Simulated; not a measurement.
A nudged elastic band was laid between two geometries of Cl3HOSn + ClH (8 atoms, charge 0, multiplicity 1).

Method: RKS B3LYP-D4/def2-SVP.

```json
{"movable images": "9", "climbing image": "yes", "spring": "5.0 eV/Å²", "optimiser": "quadratic models (default)", "start path": "through a guess of the saddle point", "force threshold": "0.05 eV/Å", "iteration limit": "47", "end points": "relaxed"}
```

Initial state:

```xyz
8
Properties=species:S:1:pos:R:3
Sn -0.096 0.022 -0.081
O -0.051 -0.177 1.900
H -0.659 0.433 2.347
Cl 2.045 0.392 -0.910
Cl -1.412 1.931 -0.437
Cl -1.127 -1.799 -1.101
Cl 1.615 -2.645 1.584
H 0.927 -1.701 2.173
```

Final state:

```xyz
8
Properties=species:S:1:pos:R:3
Sn 0.534 -0.190 -0.065
O -0.618 -0.482 2.093
H -1.336 -1.116 1.928
Cl 1.672 -0.092 -2.129
Cl 0.040 2.060 0.340
Cl -1.282 -1.600 -0.644
Cl 2.210 -1.183 1.289
H 0.021 -0.941 2.663
```

(1) Which bonds break or form, and what moves?

(2) Give the energies along the band, and the barrier.

(3) What is the geometry of the highest image?

(4) What are the harmonic wavenumbers there?

## Answers

(1) Bonds broken: Cl7–H8. Bonds formed: Sn1–Cl7, O2–H8. Cl3HOSn + ClH becomes Cl4H2OSn.

(2) The forces met the threshold. The highest image is number 3 of 0 to 10, 4.0 kcal/mol above the first end and 24.2 kcal/mol above the last; the last end lies 20.2 kcal/mol below the first. A vibrational analysis at the climbing image gives one clearly imaginary mode, 589i cm⁻¹: a first-order saddle point. The orbitals stay closed-shell, which can raise the energy where a bond breaks towards radicals; this wasn't checked here.

| image | path coordinate (Å) | energy (kcal/mol) | Cl7–H8 (Å) | Sn1–Cl7 (Å) | O2–H8 (Å) |
| --- | --- | --- | --- | --- | --- |
| 0 | 0.00 | 0.0 | 1.31 | 3.58 | 1.83 |
| 1 | 0.30 | 0.5 | 1.32 | 3.30 | 1.73 |
| 2 | 0.60 | 2.2 | 1.35 | 3.03 | 1.56 |
| 3 | 0.90 | 4.0 | 1.47 | 2.83 | 1.33 |
| 4 | 1.58 | -10.3 | 2.08 | 2.49 | 0.99 |
| 5 | 2.27 | -13.4 | 2.59 | 2.40 | 0.97 |
| 6 | 2.95 | -14.6 | 2.73 | 2.39 | 0.97 |
| 7 | 3.64 | -16.8 | 2.85 | 2.37 | 0.97 |
| 8 | 4.32 | -18.8 | 2.97 | 2.36 | 0.97 |
| 9 | 5.01 | -19.6 | 2.75 | 2.36 | 0.97 |
| 10 | 5.69 | -20.2 | 2.60 | 2.37 | 0.97 |

(3) 
```xyz
8
Properties=species:S:1:pos:R:3:forces:R:3
Sn 0.098 -0.218 -0.043 0.00 0.00 -0.01
O 0.074 -0.133 2.018 0.00 0.01 0.01
H -0.712 0.233 2.457 0.00 0.00 0.00
Cl 2.138 0.373 -1.003 0.00 0.00 0.00
Cl -1.258 1.698 -0.297 0.00 0.00 0.00
Cl -1.176 -1.866 -1.106 0.00 0.00 0.00
Cl 1.396 -2.323 1.334 0.00 0.00 0.00
H 0.682 -1.307 2.113 0.00 0.00 0.00
```

(4) 589i, 59, 77, 110, 127, 129, 133, 176, 315, 352, 373, 402, 574, 600, 788, 1036, 1462, 3782 cm⁻¹.

The run took 6.1 min on 4 threads of AMD EPYC 7R43 64-Core Processor (Zen 3), with other jobs on the host, peak memory 0.4 GiB.
